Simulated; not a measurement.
Sg IV, configuration [Rn] 5f14 6d3 (the NIST ground configuration).

Calculated with a radial shooting solver on a logarithmic mesh with Libxc functionals: scalar-relativistic Kohn-Sham, LDA (Slater exchange, VWN5 correlation), spin-polarised, spherical densities, finite nucleus; open shells are filled with parallel spins first (spin-orbit coupling, left out, can overturn this in heavy ions); Fermi nuclear charge, rms radius 5.97 fm (estimated from 0.836 A^(1/3) + 0.57 fm).

Energy parts (hartree):
total: -40433.4702
kinetic: 51201.0663
electron-nucleus: -105606.0331
Hartree: 14566.0720
exchange-correlation: -594.5754

Orbitals (lengths in bohr, moments of r in powers of bohr; <r^-3> diverges for s and p1/2; r(90%) holds 90 % of the orbital's charge):
orbital  occ.  eigenvalue (hartree)  <r^-3>       <r^4>  r(90%)
1s up       1             -6086.068       -   8.816e-08  0.0205
1s down     1             -6086.068       -   8.816e-08  0.0205
2s up       1             -1207.220       -  0.00001115  0.0719
2s down     1             -1207.218       -  0.00001115  0.0719
2p up       3             -941.7222   89150  0.00001217  0.0734
2p down     3             -941.7198   89150  0.00001217  0.0734
3s up       1             -318.9871       -   0.0003935   0.175
3s down     1             -318.9860       -   0.0003935   0.175
3p up       3             -247.4993   22900   0.0005385   0.189
3p down     3             -247.4982   22900   0.0005385   0.189
3d up       5             -198.7446    2178   0.0004272   0.179
3d down     5             -198.7427    2178   0.0004272   0.179
4s up       1             -88.70721       -    0.007462   0.362
4s down     1             -88.70501       -    0.007461   0.362
4p up       3             -65.50745    6476     0.01141   0.403
4p down     3             -65.50530    6476     0.01141   0.403
4d up       5             -46.94139   576.0     0.01390   0.425
4d down     5             -46.93891   576.0     0.01390   0.425
4f up       7             -28.89951   134.5     0.01324   0.422
4f down     7             -28.89721   134.5     0.01324   0.422
5s up       1             -22.31153       -      0.1136   0.711
5s down     1             -22.30673       -      0.1136   0.711
5p up       3             -14.69976    1771      0.2006   0.821
5p down     3             -14.69530    1771      0.2006   0.821
5d up       5              -8.13298   135.2      0.3667   0.957
5d down     5              -8.12786   135.2      0.3655   0.957
5f up       7              -2.13284   19.77       1.439    1.34
5f down     7              -2.11845   19.94       1.382    1.32
6s up       1              -4.38138       -       2.414    1.53
6s down     1              -4.35416       -       2.368    1.52
6p up       3              -2.53286   296.9       6.333    1.95
6p down     3              -2.48282   303.7       6.157    1.94
6d up       3              -1.11289   12.23       30.58    2.92
6d down     0              -1.04141   12.43       31.96    2.95

The highest occupied level is 6d up at -30.283 eV. For comparison, the ionisation energy in NIST's Atomic Spectra Database is 35.5 eV (semi-empirical). In exact Kohn-Sham theory the highest level is minus the ionisation energy, but local and semilocal functionals leave it too shallow, through self-interaction and a potential that decays too fast; potentials with the right tail come closer. The electron density at the nucleus is 2.33e+07 e/bohr^3 (large components only). Summed over all electrons, <r^2> = 51.45 bohr^2, which gives a Langevin (diamagnetic) susceptibility term of -40.7 x 10^-6 cm^3/mol. Spin moment in Bohr magnetons: 3. The density falls to 0.001 e/bohr^3 at r = 3.62 bohr.

The calculation behind this took 0.36 s on one thread (processor not recorded).
